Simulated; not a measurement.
A set of 12 reactions (redistribution), with CCSD(T)/CBS values in kJ/mol:

```tsv
reaction	ΔE
`[SiH3]OCS[SiH3]` + `OB[NH][AlH2]` → `OBN[SiH3]` + `[AlH2][O]CS[SiH3]`	-37.6
`C=CCB(F)F` + `C=[CH][Al]([F])[F]` → `C=CB(F)F` + `C=C[CH2][Al]([F])[F]`	-4.1
`[OH][GeH2][C]#C[SiH3]` + `O[SiH2]C[SiH2]O` → `O[SiH2][CH2][GeH2][OH]` + `O[SiH2]C#C[SiH3]`	-16.1
`C[Si]1(Cl)CO1` + `S[Si]Br` → `C[Si]1(S)CO1` + `Cl[Si]Br`	15.2
`CB(S)CF` + `N[SiH2]S[SiH3]` → `CB([SiH3])CF` + `N[SiH2]SS`	207.9
`C=[C](Cl)[AlH][SiH3]` + `FC[SiH]1[AlH][SiH2]1` → `C=[C](Cl)[AlH][F]` + `[SiH3]C[SiH]1[AlH][SiH2]1`	-306.2
`CB(C)[SiH2]Cl` + `[SiH3]OCCCl` → `CB(C)CCl` + `[SiH3]OC[SiH2]Cl`	-35.1
`CO[Si](F)(Cl)SC` + `FC1BCC1` → `CO[Si](F)(F)SC` + `ClC1BCC1`	-74.3
`[Cl][InH][Cl]` + `OBOCO` → `[OH][In]([Cl])[Cl]` + `BOCO`	113.4
`[NH2][Al]([NH2])[F]` + `F[SiH2]P` → `[NH2][Al]([F])[PH2]` + `N[SiH2]F`	-16.9
`[SiH3]S[CH2][GeH3]` + `BCC#C` → `C#CC[SiH3]` + `BS[CH2][GeH3]`	-47.6
`B[SiH](O)C=O` + `C[SiH](F)S` → `B[SiH](O)F` + `C[SiH](S)C=O`	-0.1
```

Program: an electronic-structure code. Geometries: PBE0-D4/def2-TZVP. ΔE: electronic, gas phase. CBS: MP2 limit from def2 TZ/QZ plus the TZ coupled-cluster correction, frozen cores. This one scheme is used for every species. Functionals use def2-TZVPP. B3LYP here is the variant with VWN-RPA as its local correlation; programs differ in this. def2 core potentials past Kr. For Br, Ge, In outer-core shells are correlated without core-valence functions, which leaves a few kJ/mol of doubt a bond. Scalar relativity is left out up to krypton. One conformer a species, not always the lowest. Close contacts that the SMILES don't draw, and that count in the energies: S···Al 2.50 Å in `[AlH2][O]CS[SiH3]`; B···Cl 2.26 Å in `ClC1BCC1`.

Q: Give the mean, mean absolute and largest difference (level minus CCSD(T)/CBS, kJ/mol) for: PBE-D4, PBE0-D4, ωB97X-V, B2PLYP, PBE0, B3LYP, CCSD/def2-TZVPP, CCSD(T)/def2-TZVPP, HF/def2-QZVPP, MP2/def2-QZVPP, SCS-MP2/def2-QZVPP, HF/CBS(def2), MP2/CBS(def2), CCSD/CBS(def2). (An estimate is asked.)

A: Computed: 
```csv
level,mean,mean absolute,largest
PBE-D4,2.1,9.0,32.4
PBE0-D4,3.0,7.1,22.5
ωB97X-V,3.3,4.3,15.7
B2PLYP,1.5,2.4,6.2
PBE0,3.8,7.2,25.6
B3LYP,3.4,5.7,19.5
CCSD/def2-TZVPP,2.4,2.6,8.8
CCSD(T)/def2-TZVPP,1.1,2.2,5.5
HF/def2-QZVPP,6.9,7.4,19.2
MP2/def2-QZVPP,-2.1,4.6,-22.6
SCS-MP2/def2-QZVPP,-0.6,3.5,-12.4
HF/CBS(def2),6.9,7.3,19.3
MP2/CBS(def2),-2.5,4.7,-23.6
CCSD/CBS(def2),1.3,1.5,3.9
```

The largest T1 diagnostic in the set is 0.016, for `B[SiH](O)C=O` (customary mark 0.02).

CCSD(T)/CBS is a level of theory with its own doubt, and the functionals carry their triple-zeta basis error, so these figures describe this set and don't rank the functionals.

Wall times of runs on species here (3 to 14 atoms): PBE-D4/def2-TZVPP single point (48 runs), 0.85 to 6.5 s each on 2 to 4 threads, plus one NVIDIA H100 GPU for 4 of the runs; wB97X-V/def2-TZVPP single point (48 runs), 2.4 to 17 s each on 2 to 4 threads, plus one NVIDIA H100 GPU for 4 of the runs; PBE0-D4/def2-TZVP relaxation (48 runs), 6 s to 2.7 min each on 2 to 4 threads, plus one NVIDIA H100 GPU for 4 of the runs; PBE0-D4/def2-TZVP vibrational analysis (25 runs), 12 s to 7.6 min each on 2 to 4 threads. They ran on various AMD EPYC, Arm Neoverse and Intel Xeon processors (where recorded). Some hosts and some GPUs were shared, and the program was a development build.
